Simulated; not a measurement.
# Reading a saddle point

A first-order saddle point of AlSiH7SO, closed shell, PBE0-D4/def2-TZVP, with one imaginary mode of 953i cm⁻¹:

Al1  (-0.074, -0.721, -1.411)
S2  (2.121, 0.275, -1.355)
H3  (0.033, -2.289, -1.217)
H4  (-0.949, -0.017, -2.526)
H5  (1.072, 0.487, -0.188)
O6  (-0.132, 0.180, 0.185)
Si7  (-0.998, 0.622, 1.519)
H8  (2.685, -0.786, -0.754)
H9  (-0.157, 0.425, 2.726)
H10  (-1.388, 2.051, 1.418)
H11  (-2.213, -0.226, 1.602)
(Å)

Basis: def2-TZVPP and def2-QZVPP; cores frozen in the correlated methods. Extrapolation: Hartree–Fock as exp(−7.88 √X), correlation as X^−2.97.

(1) Which contacts change along the imaginary mode, and what lies on either side? (Judge from chemistry; the calculation decides.)

(2) Which side is lower, and how far does the saddle lie above each? (To be estimated.)

The T1 diagnostic stays at or below 0.012. The end structure is not quite a true minimum (one mode of 28i cm⁻¹).

Results:

(1) The calculation gives: The step is AlH₃S ([AlH2][SH]) + SiH₄O ([OH][SiH3]) → AlSiH₅O ([AlH2][O][SiH3]) + H₂S (still joined by a long Al–S bond), with the molecules in contact on both sides. Shortening one way: Al1–O6, S2–H5; lengthening the same way: Al1–S2, H5–O6.
```json
{"pair": "Al1–O6", "one side (Å)": "1.99", "saddle (Å)": "1.83", "other side (Å)": "1.71"}
{"pair": "S2–H5", "one side (Å)": "2.59", "saddle (Å)": "1.58", "other side (Å)": "1.34"}
{"pair": "Al1–S2", "one side (Å)": "2.25", "saddle (Å)": "2.41", "other side (Å)": "2.56"}
{"pair": "H5–O6", "one side (Å)": "0.97", "saddle (Å)": "1.30", "other side (Å)": "3.20"}
```

(2) Computed: The side with Al1–O6, S2–H5 short is lower by 0.077 eV; the saddle lies 0.543 eV above it and 0.466 eV above the other (CCSD(T) at an estimated basis limit (MP2 extrapolated from triple and quadruple zeta, plus CCSD(T) − MP2 in triple zeta); electronic energies).

Labels in which every atom is bracketed show which atoms are joined, not bond orders.

For scale, one of the runs: CCSD(T)/def2-TZVPP, 255 basis functions, launched by `dft run in.yaml --threads 4 --pin off --events-out ev --progress --plain --max-ram 9574MiB`. Hardware: 4 CPU threads of an AMD EPYC, shared host. Wall time 4.5 min; peak host memory 5.1 GiB.
